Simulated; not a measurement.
Ionisation ladder of iodine, from I22+ to I43+. Each ion is in the ground configuration listed by NIST, and IE = E(next ion) - E(this ion). Method: non-relativistic Kohn-Sham, PBE, spin-polarised, spherical densities, point nucleus; open shells are filled with parallel spins first (spin-orbit coupling, left out, can overturn this in heavy ions); relativity is left out, which matters for an element this heavy; computed with a radial shooting solver on a logarithmic mesh with Libxc functionals.

| species | configuration | E (hartree) | IE, Delta-SCF (eV) | -e(HOMO) (eV) | HOMO | <r> HOMO (bohr) | IE, NIST (eV) | kind | error (eV) |
|---|---|---|---|---|---|---|---|---|---|
| I22+ | [Ar] 3d10 4s2 4p1 | -6705.17611 | 667.16 | 651.53 | 4p up | 0.683 | 683 | theory | -15.8 |
| I23+ | [Ar] 3d10 4s2 | -6680.65847 | 745.16 | 729.41 | 4s | 0.670 | 762 | theory | -16.8 |
| I24+ | [Ar] 3d10 4s1 | -6653.27421 | 780.91 | 764.93 | 4s up | 0.664 | 800.8 | semi-emp. | -19.9 |
| I25+ | [Ar] 3d10 | -6624.57625 | 1405.3 | 1367.1 | 3d | 0.280 | 1397 | theory | +8.3 |
| I26+ | [Ar] 3d9 | -6572.93092 | 1482.6 | 1443.8 | 3d down | 0.277 | 1472 | theory | +10.6 |
| I27+ | [Ar] 3d8 | -6518.44598 | 1561.1 | 1521.7 | 3d down | 0.273 | 1553 | theory | +8.1 |
| I28+ | [Ar] 3d7 | -6461.07765 | 1640.6 | 1600.7 | 3d down | 0.270 | 1639 | theory | +1.6 |
| I29+ | [Ar] 3d6 | -6400.78612 | 1721.1 | 1680.7 | 3d down | 0.267 | 1720 | theory | +1.1 |
| I30+ | [Ar] 3d5 | -6337.53706 | 1826.8 | 1784.5 | 3d up | 0.263 | 1812 | theory | +14.8 |
| I31+ | [Ar] 3d4 | -6270.40472 | 1912.0 | 1869.2 | 3d up | 0.260 | 1911 | theory | +1.0 |
| I32+ | [Ar] 3d3 | -6200.13876 | 1998.4 | 1955.1 | 3d up | 0.257 | 1999 | theory | -0.6 |
| I33+ | [Ar] 3d2 | -6126.69810 | 2085.8 | 2042.0 | 3d up | 0.254 | 2093 | theory | -7.2 |
| I34+ | [Ar] 3d1 | -6050.04588 | 2174.0 | 2129.8 | 3d up | 0.252 | 2181 | theory | -7.0 |
| I35+ | [Ar] | -5970.15123 | 2419.2 | 2380.4 | 3p | 0.285 | 2431 | theory | -11.8 |
| I36+ | [Ne] 3s2 3p5 | -5881.24859 | 2496.3 | 2457.8 | 3p down | 0.283 | 2510 | theory | -13.7 |
| I37+ | [Ne] 3s2 3p4 | -5789.51075 | 2572.5 | 2534.6 | 3p down | 0.281 | 2598 | theory | -25.5 |
| I38+ | [Ne] 3s2 3p3 | -5694.97404 | 2673.9 | 2633.9 | 3p up | 0.279 | 2680 | theory | -6.1 |
| I39+ | [Ne] 3s2 3p2 | -5596.71042 | 2753.6 | 2713.8 | 3p up | 0.277 | 2836 | theory | -82.4 |
| I40+ | [Ne] 3s2 3p1 | -5495.51767 | 2832.2 | 2793.2 | 3p up | 0.275 | 2926 | theory | -93.8 |
| I41+ | [Ne] 3s2 | -5391.43581 | 2994.4 | 2959.3 | 3s | 0.288 | 3096 | theory | -101.6 |
| I42+ | [Ne] 3s1 | -5281.39315 | 3078.4 | 3043.0 | 3s up | 0.286 | 3185.5 | semi-emp. | -107.1 |
| I43+ | [Ne] | -5168.26391 | 7312.4 | 7204.2 | 2p | 0.103 | 7337 | theory | -24.6 |

Reference values: NIST Atomic Spectra Database (exp. = measured, semi-emp. = semi-empirical, theory = theoretical value adopted there). The ionisation energy per charge of the ion left behind rises most, in proportion, at I43+ ([Ne]), from 71.591 to 166.19 eV. Relativity is left out here, which matters for elements this heavy. Open shells are spherical and high-spin; term and fine-structure splittings are not resolved.

Timing: 23 timed runs behind this needed 0.07 to 0.15 s of wall time each (median 0.12 s), on one thread (processor not recorded).
